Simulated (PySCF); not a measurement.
**Telling isomers of C₇H₁₂F₂ apart by NMR**

PySCF 2.14 calculation with σ from GIAO-PBE0/pcSseg-1 and GFN2-xTB structure; rapidly exchanging positions averaged, no solvent, relativity neglected, one computed conformer.

Chemical shifts δ = σref − σ; TMS for $^{1}$H (σref 31.72) and $^{13}$C (σref 186.93), all at this level. Splittings of carbon signals by F and P are missing where no couplings were computed. Where no couplings were computed, multiplicities follow the n + 1 count of equivalent neighbours, and m marks all less simple cases (inequivalent or close neighbours, rings, F or P nearby). Shifts are as computed. Against solution values, carbons near 30 ppm lie about +3 ppm off and those near 130 ppm about +5 ppm. Of 1309 compounds with measured shifts, 239 miss one by over three times the rms of a fit or turn the order of signals round; such compounds aren't used in these exercises.

(1) Tabulate the signals of `CC1(C)C(C)(C)C1(F)F`, `C[C@@H]1C[C@H](F)CC[C@H]1F`, `C[C@@]1(F)CCC[C@H](F)C1` and their relative energies.

(2) What is the quickest way to tell CC1(C)C(C)(C)C1(F)F from C[C@@H]1C[C@H](F)CC[C@H]1F?

(3) What is the quickest way to tell CC1(C)C(C)(C)C1(F)F from C[C@@]1(F)CCC[C@H](F)C1?

(4) What is the quickest way to tell C[C@@H]1C[C@H](F)CC[C@H]1F from C[C@@]1(F)CCC[C@H](F)C1?

## Answers

(1) 
| SMILES | carbon types | δC | δH | E rel. (kcal/mol) |
| --- | --- | --- | --- | --- |
| CC1(C)C(C)(C)C1(F)F | 3×C 4×CH3 | 124.2, 28.0, 18.1 | 1.21 (s, 12H) | 26.0 |
| C[C@@H]1C[C@H](F)CC[C@H]1F | 3×CH 3×CH2 1×CH3 | 99.0, 93.9, 42.5, 39.8, 34.4, 33.4, 20.3 | 4.67 (m, 1H), 4.09 (m, 1H), 2.19 (m, 1H), 2.19 (m, 1H), 2.11 (m, 1H), 1.51 (m, 1H), 1.49 (m, 1H), 1.45 (m, 1H), 1.18 (m, 1H), 1.17 (d, 3H) | 1.4 |
| C[C@@]1(F)CCC[C@H](F)C1 | 1×C 1×CH 4×CH2 1×CH3 | 96.3, 93.2, 48.6, 40.4, 36.5, 26.5, 23.3 | 4.54 (m, 1H), 2.40 (m, 1H), 2.16 (m, 1H), 1.92 (m, 1H), 1.79 (m, 1H), 1.78 (m, 1H), 1.65 (m, 1H), 1.41 (m, 1H), 1.35 (m, 3H), 1.10 (m, 1H) | 0.0 |

Energies are electronic energies at PBE0/pcSseg-1 on these geometries, without zero-point or thermal terms, each for the one conformer computed, which needn't be the lowest.

(2) Count the carbon signals: 3 against 7. The first has a three-membered-ring carbon (C) at 124.2 ppm, the second an sp3 CH bonded to F at 99.0 ppm. In the proton spectra the most deshielded non-exchanging signals are 1.21 (s, 12H) and 4.67 (m, 1H).

(3) Count the carbon signals: 3 against 7. The first has a three-membered-ring carbon (C) at 28.0 ppm, the second an sp3 CH bonded to F at 93.2 ppm. Their most deshielded carbons lie at 124.2 and 96.3 ppm. In the proton spectra the most deshielded non-exchanging signals are 1.21 (s, 12H) and 4.54 (m, 1H).

(4) Both give the same number of carbon signals, but DEPT or the intensities differ. The first has an sp3 CH in a ring at 39.8 ppm, the second a fully substituted sp3 carbon bonded to F (C) at 96.3 ppm. Their most deshielded carbons lie at 99.0 and 96.3 ppm.

Run times: 3 timed runs behind this (PBE0/pcSseg-1 NMR shielding; inputs of 21 atoms) needed 39 to 43 s of wall time each, on one thread of Arm Neoverse V1 or Arm Neoverse V2 (where recorded). Some hosts were shared, so the times are rough.
